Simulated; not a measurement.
Consider the formal exchange of groups at the Al–N bond: `CB[NH][AlH][CH3]` + `CCCF` → `C[CH2][AlH][CH3]` + `CBNCF`.

Computed with an electronic-structure code on PBE0-D4/def2-TZVP structures; ΔE is electronic, products minus reactants. CBS: MP2 limit from def2 TZ/QZ plus the TZ coupled-cluster correction, frozen cores. DFT in def2-TZVPP. Each species was taken in one conformer, which may not be the lowest.

`CB[NH][AlH][CH3]`:

Z-matrix (Å, degrees):
```
C
B 1 1.569
H 1 1.096 2 109.7
H 1 1.092 2 115.5 3 122.5
H 1 1.096 2 109.7 3 -115.0
N 2 1.413 1 123.7 3 -122.5
H 2 1.207 1 118.6 3 57.5
Al 6 1.805 2 131.4 1 -0.0
H 6 1.012 2 113.3 1 -180.0
C 8 1.948 6 118.0 2 -179.8
H 8 1.582 6 119.5 2 0.1
H 10 1.095 8 110.8 6 120.5
H 10 1.095 8 110.8 6 -121.9
H 10 1.093 8 113.4 6 -0.6
```

`CCCF`:

Z-matrix (Å, degrees):
```
C
C 1 1.519
H 1 1.091 2 110.8
H 1 1.092 2 111.2 3 -120.1
H 1 1.094 2 111.1 3 119.8
C 2 1.507 1 113.2 3 -59.2
H 2 1.095 1 110.4 3 62.7
H 2 1.096 1 110.4 3 -179.7
F 6 1.387 2 110.4 1 62.4
H 6 1.096 2 111.3 1 -56.6
H 6 1.094 2 111.5 1 -178.4
```

`C[CH2][AlH][CH3]`:

Z-matrix (Å, degrees):
```
C
C 1 1.528
H 1 1.094 2 111.7
H 1 1.094 2 111.7 3 119.3
H 1 1.094 2 112.4 3 -120.4
Al 2 1.962 1 116.9 3 -59.7
H 2 1.099 1 110.3 3 63.3
H 2 1.099 1 110.3 3 177.4
C 6 1.955 2 122.5 1 -0.1
H 6 1.596 2 118.5 1 179.9
H 9 1.096 6 110.7 2 -120.6
H 9 1.096 6 110.8 2 122.2
H 9 1.093 6 113.4 2 0.7
```

`CBNCF`:

Cartesian coordinates in Å:
```
C -1.987 -0.055 0.202
B -0.469 -0.408 0.331
N 0.530 0.401 -0.221
C 1.918 0.134 -0.193
F 2.361 -0.349 -1.417
H -2.521 -0.874 -0.291
H -2.193 0.865 -0.352
H -2.443 0.036 1.194
H -0.097 -1.386 0.922
H 0.278 1.229 -0.741
H 2.501 1.037 0.007
H 2.123 -0.630 0.559
```

| level | ΔE (kJ/mol) |
| --- | --- |
| ωB97X-V | 104.9 |
| ωB97M-V | 105.5 |
| PBE | 94.5 |
| r2SCAN | 105.4 |
| SCS-MP2/def2-TZVPP | 112.5 |
| HF/def2-QZVPP | 114.6 |
| MP2/def2-QZVPP | 112.7 |
| CCSD/CBS(def2) | 111.4 |

**Question.** What does CCSD(T)/CBS give? (Best estimate.)

**Answer.** The program gave: +110.3 kJ/mol. The listed levels differ from it by -5.4, -4.8, -15.8, -4.9, 2.2, 4.3, 2.4, 1.1 kJ/mol.

Largest T1 diagnostic among the species: 0.012.

From PBE to PBE0 (25 % exact exchange), in def2-TZVPP and without D4, ΔE moves by +4.7 kJ/mol.

CCSD(T)/CBS has its own doubt, a few kJ/mol and more with outer-core shells, so smaller differences from it don't rank the levels.

Wall-clock times of runs on species here (11 to 14 atoms): PBE0-D4/def2-TZVPP single point (4 runs), 1.7 to 2.9 s each; B97M-V/def2-TZVPP single point (3 runs), 4 to 5.5 s each; wB97M-V/def2-TZVPP single point (4 runs), 4.8 to 12 s each; MP2/def2-QZVPP single point (4 runs), 13 to 25 s each; CCSD(T)/def2-TZVPP single point (4 runs), 36 s to 3.1 min each; PBE0-D4/def2-TZVP vibrational analysis (3 runs), 71 s to 2 min each. They ran on 4 threads of various Arm Neoverse and Intel Xeon processors (where recorded). Some hosts were shared with other jobs. The program was a development build.
